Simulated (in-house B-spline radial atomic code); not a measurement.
A radial electron density 4πr²n(r) was computed for an atom or ion in its tabulated ground configuration with a B-spline radial code for spherical atoms; method: Dirac-Hartree-Fock, average of configuration. Columns: r (bohr), 4πr²n(r) (electrons per bohr), bar.

```
 0.00031    4.707 #
0.000372     6.16 ##
0.000446     8.01 ##
0.000536     10.4 ###
0.000643     13.4 ###
0.000772    17.19 ####
0.000926     21.9 #####
 0.00111     27.7 #######
 0.00133    34.75 ########
  0.0016    43.43 ###########
 0.00192    53.55 #############
 0.00231     65.4 ################
 0.00277    78.45 ###################
 0.00332    92.46 #######################
 0.00399      107 ##########################
 0.00479    120.8 #############################
 0.00574    132.5 ################################
  0.0069      141 ##################################
 0.00828    144.8 ###################################
 0.00993    143.5 ###################################
  0.0119    138.1 ##################################
  0.0143    131.1 ################################
  0.0172    126.7 ###############################
  0.0206    129.3 ################################
  0.0247    140.7 ##################################
  0.0297    158.8 #######################################
  0.0356      175 ###########################################
  0.0428    180.4 ############################################
  0.0513    170.9 ##########################################
  0.0616    154.1 ######################################
   0.074    145.9 ####################################
  0.0888    155.2 ######################################
   0.107    170.1 #########################################
   0.128    164.9 ########################################
   0.153    132.9 ################################
   0.184    95.91 #######################
   0.221     84.9 #####################
   0.265     94.1 #######################
   0.318     91.5 ######################
   0.382    63.85 ################
   0.459    29.83 #######
   0.551    8.978 ##
   0.661    1.649 
   0.793    0.171 
   0.952 0.009005 
    1.14 0.0002304
```

(1) Which atom or ion is it?
A. Cm44+
B. Np44+
C. Np43+
D. U43+

Results:

(1) C. The area under the curve, ∫4πr²n dr = ∫r·4πr²n d(ln r) on this logarithmic grid, is 50 electrons, which only this option has. The configuration is [Kr] 4d10 4f4.

Timing: a run of the calculation behind this took 1.4 s (wall time) on one thread (processor not recorded).
